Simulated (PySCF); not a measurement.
Removal energies of Hs(90+) from EOM-IP-GCCSD

Reference: closed-shell Hs(90+), [Ar]; one electron is removed. Calculated with PySCF 2.14, two-component X2C-1e with screened spin-orbit coupling, an even-tempered Gaussian basis (16 s from 15 bohr⁻², ratio 2.6; 15 p from 19 bohr⁻², ratio 2.6; 5 d from 20 bohr⁻², ratio 2.8; 3 f from 280 bohr⁻², ratio 2.8); frozen [Ne]; the 56 highest virtual spinors dropped; of the others 54 kept and the rest restored at second order. No Breit or QED terms. Binding energies in eV.

```
level  Koopmans  second order  EOM-CCSD
3s1/2   17043.9       17027.0   17002.2
3p1/2   16643.0       16641.4   16641.1
3p3/2   14229.9       14231.6   14232.0
```

One-hole weights below 0.9, a sign of mixing with satellites: 3s1/2 (0.66).

For comparison, the ionisation energy of Hs(90+) is 14200 ± 300 eV (theoretical estimate listed by NIST; NIST Atomic Spectra Database, ionization energies).
